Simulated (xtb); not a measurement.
H8As2Ga2, singlet, at the geometry of the source list (GFN-xTB shapes and energies of metal compounds can be far from the true ones); GFN2-xTB (xtb 6.7.1).

xtb was given this input:
```
$ xtb mol.xyz --gfn 2 --chrg 0 --uhf 0 --json

# file mol.xyz
12

Ga     0.79620000     1.01050000    -0.81540000
Ga    -0.95890000    -0.91900000     0.20920000
As     0.30940000     3.33120000    -0.42810000
H      1.22040000     3.26840000     0.78030000
H     -0.82650000     2.80440000     0.41460000
H      0.67780000     0.00360000     0.71830000
H      1.78230000     0.08820000    -1.67280000
As    -0.52040000    -3.24380000    -0.20680000
H     -0.58270000    -3.51840000     1.28260000
H      0.94220000    -2.89170000    -0.06870000
H     -1.96990000    -0.04160000     1.07750000
H     -0.86980000     0.10810000    -1.29070000
```

### Question
Write the output that xtb gives for this input, abridged.

### Answer

```
   ID    Z sym.   atoms
    1   31 Ga     1, 2
    2   33 As     3, 8
    3    1 H      4-7, 9-12

           -------------------------------------------------
          |                Calculation Setup                |
           -------------------------------------------------

molecular fragmentation (1/2 indicates fragments):
111111111112
# atoms in fragment 1/2:    11     1
 fragment masses (1/2) :      296.34        1.01
CMA distance (Bohr)    :   2.397
constraining FC (au)   :  0.0500

           -------------------------------------------------
          |                 G F N 2 - x T B                 |
           -------------------------------------------------

          ...................................................
          :                      SETUP                      :
          :.................................................:
          :  # basis functions                  48          :
          :  # atomic orbitals                  44          :
          :  # shells                           20          :
          :  # electrons                        24          :
          :  max. iterations                   250          :
          :  Hamiltonian                  GFN2-xTB          :
          :  restarted?                      false          :
          :  GBSA solvation                  false          :
          :  PC potential                    false          :
          :  electronic temp.          300.0000000     K    :
          :  accuracy                    1.0000000          :
          :  -> integral cutoff          0.2500000E+02      :
          :  -> integral neglect         0.1000000E-07      :
          :  -> SCF convergence          0.1000000E-05 Eh   :
          :  -> wf. convergence          0.1000000E-03 e    :
          :  Broyden damping             0.4000000          :
          :  net charge                          0          :
          :  unpaired electrons                  0          :
          ...................................................

 iter      E             dE          RMSdq      gap      omega  full diag
   1    -11.1476047 -0.111476E+02  0.139E+01    3.85       0.0  T
   2    -11.2012811 -0.536764E-01  0.834E+00    3.75       1.0  T
   3    -11.2046919 -0.341082E-02  0.230E+00    3.74       1.0  T
   4    -11.2056048 -0.912949E-03  0.264E+00    3.73       1.0  T
   5    -11.2076603 -0.205545E-02  0.364E-01    3.76       1.0  T
[...]
         :: total energy             -11.175336556861 Eh    ::
[...]
    12   1 H        1.051    -0.193    10.229     4.995

 Mol. C6AA /au·bohr⁶  :       5723.818397
 Mol. C8AA /au·bohr⁸  :     390152.340428
 Mol. α(0) /au        :        146.847124

Wiberg/Mayer (AO) data.
largest (>0.10) Wiberg bond orders for each atom

 ---------------------------------------------------------------------------
     #   Z sym  total        # sym  WBO       # sym  WBO       # sym  WBO
 ---------------------------------------------------------------------------
     1  31 Ga   2.991 --     3 As   0.953     7 H    0.741     6 H    0.450
                            12 H    0.356     2 Ga   0.216
     2  31 Ga   3.013 --     8 As   0.954    11 H    0.741    12 H    0.459
                             6 H    0.366     1 Ga   0.216
     3  33 As   3.033 --     1 Ga   0.953     4 H    0.905     5 H    0.902
                             7 H    0.149
     4   1 H    1.000 --     3 As   0.905
     5   1 H    0.998 --     3 As   0.902
     6   1 H    0.966 --     1 Ga   0.450     2 Ga   0.366
     7   1 H    0.988 --     1 Ga   0.741     3 As   0.149
     8  33 As   3.039 --     2 Ga   0.954     9 H    0.908    10 H    0.906
                            11 H    0.148
     9   1 H    1.000 --     8 As   0.908
    10   1 H    0.999 --     8 As   0.906
    11   1 H    0.987 --     2 Ga   0.741     8 As   0.148
    12   1 H    0.963 --     2 Ga   0.459     1 Ga   0.356
 ---------------------------------------------------------------------------

Topologies differ in total number of bonds
Writing topology from bond orders to xtbtopo.mol

molecular dipole:
                 x           y           z       tot (Debye)
 q only:        0.063       0.072       0.085
   full:        0.140       0.008       0.263       0.758
molecular quadrupole (traceless):
                xx          xy          yy          xz          yz          zz
 q only:       -8.560       2.671      17.083       0.784      -0.742      -8.524
  q+dip:       -0.804       0.827       1.591       0.453      -0.843      -0.787
   full:        1.493       3.403      -2.195       2.059      -2.761       0.702

           -------------------------------------------------
          | TOTAL ENERGY              -11.175336556861 Eh   |
          | GRADIENT NORM               0.001522824115 Eh/α |
          | HOMO-LUMO GAP               3.749727974078 eV   |
           -------------------------------------------------

normal termination of xtb
```
